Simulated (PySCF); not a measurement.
**GaAt from Hartree–Fock to correlated methods**

State: ¹Σ⁺ (singlet), closed shell. Set-up: basis Ga cc-pVDZ-PP with ECP10, At cc-pVDZ-PP with ECP60; scalar-relativistic core potentials; PySCF 2.14. De refers to Ga + At in their high-spin ground configurations, without counterpoise correction. A positive dipole means Ga(−)At(+).

```
      Level  Re (Å)  ωe (cm⁻¹)  De (eV)  μ (D)
        RHF   2.733        183     2.40  -3.27
    RHF-MP2   2.696        197     3.35    n/a
RHF-SCS-MP2   2.707        194     3.22    n/a
   RHF-CCSD   2.706        194     3.16    n/a
RHF-CCSD(T)   2.704        195     3.25    n/a
        LDA   2.664        199     4.19  -2.18
        PBE   2.717        187     3.65  -2.43
     r²SCAN   2.689        194     3.55  -2.37
       PBE0   2.696        192     3.52  -2.62
        M06   2.720        188     3.61  -2.70
      HSE06   2.701        191     3.56  -2.61
     B2PLYP   2.712        190     3.40  -2.94
```

The bond length runs from 2.664 Å (LDA) to 2.733 Å (RHF). De spans 2.40 eV (RHF, mean field) to 4.19 eV (LDA, local density). Correlation at CCSD(T) changes the Hartree–Fock bond energy by +0.85 eV; the triples alone change it by +0.09 eV.

Correlated steps freeze 8 core orbitals. Correlated levels converge slowly with the basis: in double zeta they bind strong bonds too weakly, by up to about 1 eV, and carry superposition errors of some tenths. Spin–orbit coupling is left out, which matters for elements this heavy, above all for dissociation energies. Where the molecule has an RHF reference, its open-shell atoms are computed with UHF. B2PLYP dipoles, levels and charges come from its SCF part alone.
